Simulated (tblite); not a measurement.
C24H54Si24 (nanocrystal SiC) at step 2 of a GFN2-xTB optimisation (tblite, gas phase), coordinates in Å:

```
  1 C    -3.0832   -1.8872   -1.6012
  2 C    -6.1699   -1.8866   -1.6011
  3 C    -1.5399   -0.9922    0.9260
  4 Si   -1.5401   -1.0000   -0.9740
  5 C    -4.6268   -0.9924    0.9275
  6 Si   -4.6193   -1.0025   -0.9751
  7 Si   -3.0795   -1.8681    1.5488
  8 C    -7.7060   -0.9925    0.9262
  9 Si   -7.7009   -0.9960   -0.9673
 10 Si   -6.1636   -1.8710    1.5549
 11 C    -1.5430    0.7890   -1.5974
 12 C    -4.6241    0.7866   -1.5993
 13 C    -7.7122    0.7849   -1.5951
 14 C    -3.0829    1.6758    0.9220
 15 Si   -3.0828    1.6683   -0.9675
 16 Si   -1.5404    0.7878    1.5484
 17 C    -6.1683    1.6770    0.9253
 18 Si   -6.1633    1.6699   -0.9676
 19 Si   -4.6197    0.7900    1.5482
 20 C    -9.2511    1.6747    0.9245
 21 Si   -9.2447    1.6710   -0.9593
 22 Si   -7.7062    0.7875    1.5568
 23 C     6.1707   -1.8831   -1.5976
 24 C     3.0833   -1.8884   -1.6029
 25 C    -0.0007   -1.8865   -1.6006
 26 C     7.7053   -0.9951    0.9259
 27 Si    7.7022   -0.9936   -0.9668
 28 C     4.6254   -0.9929    0.9282
 29 Si    4.6175   -1.0003   -0.9751
 30 Si    6.1610   -1.8749    1.5547
 31 C     1.5426   -0.9909    0.9278
 32 Si    1.5407   -1.0011   -0.9754
 33 Si    3.0812   -1.8688    1.5525
 34 Si    0.0025   -1.8647    1.5519
 35 C     7.7092    0.7856   -1.5976
 36 C     4.6239    0.7869   -1.6002
 37 C     1.5428    0.7864   -1.5992
 38 C     9.2503    1.6757    0.9227
 39 Si    9.2411    1.6721   -0.9627
 40 C     6.1701    1.6720    0.9269
 41 Si    6.1617    1.6705   -0.9675
 42 Si    7.7073    0.7860    1.5553
 43 C     3.0822    1.6771    0.9212
 44 Si    3.0813    1.6685   -0.9687
 45 Si    4.6193    0.7895    1.5505
 46 C    -0.0007    1.6749    0.9226
 47 Si   -0.0002    1.6655   -0.9670
 48 Si    1.5409    0.7906    1.5486
 49 H    -3.0816   -1.8952   -2.6832
 50 H    -3.0810   -2.9098   -1.2408
 51 H    -6.1687   -1.9004   -2.6851
 52 H    -6.1624   -2.9080   -1.2422
 53 H    -3.0839   -1.8890    3.0171
 54 H    -3.0868   -3.2680    1.0704
 55 H    -8.5917   -1.5073    1.2883
 56 H    -8.9097   -1.6869   -1.4542
 57 H    -6.1612   -1.8936    3.0195
 58 H    -6.1652   -3.2645    1.0700
 59 H    -1.5418    0.7858   -2.6833
 60 H    -4.6256    0.7877   -2.6838
 61 H    -7.7125    0.7863   -2.6793
 62 H    -3.0796    2.6996    1.2852
 63 H    -3.0821    3.0647   -1.4551
 64 H    -1.5422    0.7900    3.0293
 65 H    -6.1612    2.7021    1.2881
 66 H    -6.1706    3.0622   -1.4534
 67 H    -4.6230    0.7896    3.0265
 68 H    -9.2557    2.6940    1.2964
 69 H   -10.1378    1.1687    1.2861
 70 H    -9.2539    3.0549   -1.4490
 71 H   -10.4447    0.9837   -1.4494
 72 H    -7.7110    0.7825    3.0261
 73 H     6.1693   -1.8947   -2.6778
 74 H     6.1683   -2.9061   -1.2391
 75 H     3.0864   -1.8952   -2.6841
 76 H     3.0889   -2.9119   -1.2434
 77 H    -0.0016   -1.8958   -2.6814
 78 H     0.0002   -2.9068   -1.2378
 79 H     8.5918   -1.5109    1.2842
 80 H     8.9069   -1.6941   -1.4522
 81 H     6.1657   -1.8890    3.0207
 82 H     6.1634   -3.2688    1.0750
 83 H     3.0851   -1.8899    3.0202
 84 H     3.0796   -3.2685    1.0724
 85 H    -0.0078   -1.8830    3.0215
 86 H    -0.0028   -3.2658    1.0737
 87 H     7.7094    0.7842   -2.6841
 88 H     4.6210    0.7884   -2.6855
 89 H     1.5417    0.7890   -2.6852
 90 H     9.2569    2.6973    1.2883
 91 H    10.1390    1.1762    1.2920
 92 H     9.2533    3.0514   -1.4555
 93 H    10.4436    0.9882   -1.4552
 94 H     6.1694    2.7005    1.2870
 95 H     6.1661    3.0623   -1.4539
 96 H     7.7101    0.7861    3.0266
 97 H     3.0805    2.7005    1.2857
 98 H     3.0832    3.0627   -1.4569
 99 H     4.6248    0.7856    3.0278
100 H     0.0016    2.6989    1.2882
101 H     0.0058    3.0600   -1.4584
102 H     1.5393    0.7859    3.0285
```

Q: What are the forces on the atoms (eV/Å)?

A: 
```
  1 C     0.09   -0.04   -0.12
  2 C     0.02    0.05   -0.15
  3 C     0.00    0.10   -0.11
  4 Si   -0.02   -0.03   -0.08
  5 C     0.07    0.08   -0.11
  6 Si   -0.06    0.01   -0.06
  7 Si   -0.03   -0.19    0.23
  8 C     0.09    0.08   -0.05
  9 Si   -0.27   -0.18   -0.14
 10 Si    0.02   -0.27    0.23
 11 C     0.03   -0.12   -0.10
 12 C     0.03   -0.06   -0.02
 13 C     0.07   -0.01    0.02
 14 C     0.06   -0.01   -0.09
 15 Si    0.01    0.36   -0.15
 16 Si   -0.01    0.09    0.39
 17 C     0.01   -0.07   -0.05
 18 Si    0.00    0.29   -0.14
 19 Si   -0.02    0.06    0.38
 20 C     0.13   -0.01   -0.02
 21 Si   -0.20    0.17   -0.23
 22 Si   -0.04    0.01    0.35
 23 C    -0.04    0.01   -0.04
 24 C    -0.05   -0.05   -0.09
 25 C     0.01    0.01   -0.10
 26 C    -0.10    0.09   -0.04
 27 Si    0.27   -0.20   -0.14
 28 C    -0.05    0.08   -0.12
 29 Si    0.07   -0.03   -0.04
 30 Si    0.03   -0.21    0.24
 31 C     0.02    0.10   -0.16
 32 Si    0.01   -0.05   -0.05
 33 Si   -0.01   -0.20    0.20
 34 Si   -0.04   -0.23    0.23
 35 C    -0.04   -0.02   -0.04
 36 C    -0.07   -0.03   -0.04
 37 C    -0.04   -0.07   -0.08
 38 C    -0.08   -0.01   -0.03
 39 Si    0.26    0.10   -0.19
 40 C    -0.06    0.05   -0.09
 41 Si   -0.01    0.27   -0.13
 42 Si    0.08   -0.04    0.42
 43 C    -0.01   -0.02   -0.07
 44 Si    0.00    0.33   -0.14
 45 Si    0.01    0.07    0.34
 46 C     0.02    0.02   -0.07
 47 Si    0.03    0.35   -0.14
 48 Si   -0.01    0.05    0.37
 49 H     0.00   -0.19   -0.16
 50 H    -0.01   -0.06   -0.20
 51 H    -0.04   -0.15   -0.08
 52 H    -0.06   -0.10   -0.16
 53 H     0.00   -0.06    0.17
 54 H     0.00   -0.09    0.13
 55 H     0.02   -0.01    0.02
 56 H    -0.19   -0.14   -0.09
 57 H    -0.03   -0.05    0.21
 58 H    -0.03   -0.12    0.12
 59 H     0.00    0.04   -0.07
 60 H     0.00    0.02   -0.12
 61 H    -0.03    0.01   -0.12
 62 H    -0.01    0.01   -0.01
 63 H    -0.01    0.17   -0.09
 64 H    -0.01    0.03    0.19
 65 H    -0.02   -0.01   -0.01
 66 H     0.01    0.23   -0.11
 67 H    -0.01    0.03    0.22
 68 H    -0.15   -0.04    0.06
 69 H    -0.08    0.11    0.12
 70 H    -0.04    0.10   -0.08
 71 H    -0.13   -0.02   -0.08
 72 H    -0.04    0.03    0.30
 73 H     0.04   -0.16   -0.21
 74 H     0.04   -0.06   -0.18
 75 H    -0.01   -0.19   -0.18
 76 H    -0.02   -0.04   -0.20
 77 H     0.00   -0.19   -0.19
 78 H     0.00   -0.10   -0.19
 79 H    -0.02   -0.01    0.04
 80 H     0.19   -0.12   -0.10
 81 H     0.02   -0.06    0.19
 82 H     0.03   -0.13    0.11
 83 H     0.01   -0.06    0.18
 84 H     0.01   -0.08    0.14
 85 H     0.01   -0.06    0.15
 86 H     0.01   -0.07    0.14
 87 H     0.02    0.01   -0.04
 88 H     0.01    0.02   -0.09
 89 H     0.00    0.02   -0.07
 90 H     0.12   -0.03    0.07
 91 H     0.05    0.10    0.07
 92 H     0.03    0.16   -0.09
 93 H     0.11   -0.02   -0.07
 94 H     0.00   -0.08   -0.02
 95 H    -0.01    0.23   -0.10
 96 H     0.04    0.02    0.27
 97 H     0.01    0.01   -0.01
 98 H     0.01    0.20   -0.10
 99 H     0.01    0.04    0.23
100 H    -0.01   -0.01   -0.03
101 H    -0.01    0.19   -0.09
102 H     0.01    0.04    0.21
```

Timing: the GFN2-xTB geometry optimisation behind this (102 atoms in its input) took 9.4 s (wall time) on 8 threads of Arm Neoverse V2, with a peak memory of 0.13 GiB. The host was shared with other jobs, which can slow a run.
